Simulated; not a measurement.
Values are calculated unless marked as measured or tabulated.
Sm2+, 60 electrons, occupied as [Xe] 4f6.

Level of theory: Dirac Kohn-Sham, XLYP, spin-unpolarised, spherical densities, finite nucleus; open shells fill j = l - 1/2 first; Fermi nuclear charge, rms radius 5.0819 fm (a radial shooting solver on a logarithmic mesh with Libxc functionals).

Energy parts (hartree):
total: -10434.7871
kinetic: 11313.5594
electron-nucleus: -25536.8730
Hartree: 4026.1587
exchange-correlation: -237.6322

Orbitals (lengths in bohr, moments of r in powers of bohr; r(90%) holds 90 % of the orbital's charge):
orbital,occ.,eigenvalue (hartree),<1/r>,<r^4>,r(90%),small-component weight
1s1/2,2,-1714.294,68.82,1.317e-06,0.0411,5.31e-02
2s1/2,2,-280.3974,16.35,0.0002113,0.150,1.17e-02
2p1/2,2,-265.8317,16.34,0.0001314,0.133,1.17e-02
2p3/2,4,-243.6663,14.56,0.0001695,0.142,1.09e-02
3s1/2,2,-61.78624,5.944,0.008331,0.374,3.66e-03
3p1/2,2,-55.51280,5.860,0.007628,0.367,3.60e-03
3p3/2,4,-51.02543,5.412,0.009233,0.385,3.38e-03
3d3/2,4,-40.13534,5.286,0.006797,0.357,3.26e-03
3d5/2,6,-39.16059,5.174,0.007212,0.362,3.19e-03
4s1/2,2,-12.64997,2.476,0.2091,0.833,1.15e-03
4p1/2,2,-10.24505,2.370,0.2408,0.864,1.08e-03
4p3/2,4,-9.25975,2.219,0.2914,0.906,9.99e-04
4d3/2,4,-5.30159,1.998,0.4322,1.00,8.38e-04
4d5/2,6,-5.12574,1.961,0.4600,1.02,8.17e-04
5s1/2,2,-2.07106,0.9443,7.420,2.03,2.41e-04
5p1/2,2,-1.42644,0.8286,12.73,2.33,1.89e-04
5p3/2,4,-1.29542,0.7752,16.07,2.47,1.69e-04
4f5/2,6,-0.57722,1.369,5.730,1.75,4.38e-04
4f7/2,0,-0.55734,1.350,6.290,1.79,4.28e-04

The highest occupied level is 4f5/2 at -15.707 eV. The electron density at the nucleus is 5.334e+05 e/bohr^3. For comparison, the ionisation energy in NIST's Atomic Spectra Database is 23.6 eV (semi-empirical). In exact Kohn-Sham theory the highest level is minus the ionisation energy, but local and semilocal functionals leave it too shallow, through self-interaction and a potential that decays too fast; potentials with the right tail come closer. The density falls to 0.001 e/bohr^3 at r = 3.55 bohr. Summed over all electrons, <r^2> = 40.95 bohr^2, which gives a Langevin (diamagnetic) susceptibility term of -32.4 x 10^-6 cm^3/mol.

Beside tabulated values, note that spin-unpolarised runs miss the spin-polarisation part of the exchange energy of open shells.

The calculation behind this needed 0.2 s on one thread (processor not recorded).
